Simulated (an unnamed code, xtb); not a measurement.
Relaxing a trial structure of CH3F2Ga

The starting geometry of this gas-phase singlet has its atoms placed at random.

```xyz
7

C     0.6422   -0.0115    1.2331
F     0.7717    1.4233    0.6285
F    -1.2653   -0.0544    0.1290
Ga    0.3440   -1.3244    0.1736
H     0.4252   -0.6709    1.9815
H     0.8805   -0.4277   -1.1763
H    -0.1712    0.1808    0.0954
```

Problem. One run relaxed it with r2SCAN-D4/def2-SVP. What is a likely outcome?

Solution. It ends as `F[CH2][GaH][F]`. Distances that change by over a tenth: C1–Ga4 (1.71 → 1.97 Å), F3–H7 (1.12 → 3.34 Å), Ga4–H5 (1.92 → 2.58 Å). Contacts that open: Ga4–H7 (1.59 → 2.58 Å). Contacts that close: C1–F2 (1.56 → 1.39 Å), C1–H7 (1.41 → 1.11 Å), F3–Ga4 (2.05 → 1.76 Å).

The energy falls by 10.69 eV over 18 steps:

```
step  E − E(last) (eV)
   1            10.686
   3             5.451
   5             3.297
   7             1.548
   9             0.483
  10             0.189
  12             0.018
  14             0.000
  16             0.000
  18             0.000
```

Final geometry (Å):

```csv
atom,x (Å),y (Å),z (Å)
C,0.3880,0.3525,1.1997
F,1.6395,0.9524,1.2215
F,-1.4501,-1.4480,-0.5398
Ga,0.1245,-0.6595,-0.4750
H,0.2901,-0.3192,2.0729
H,1.0265,-0.8933,-1.7176
H,-0.3913,1.1303,1.3032
```

From the same start GFN2-xTB ends elsewhere, in pieces: CH2FGa + FH.

From so rough a start the end depends on the optimiser's path, so another program may land elsewhere. No frequencies were run, so the end isn't proven a minimum. Run with the unnamed code, 37 s on 2 threads of Arm Neoverse V1 (shared host).
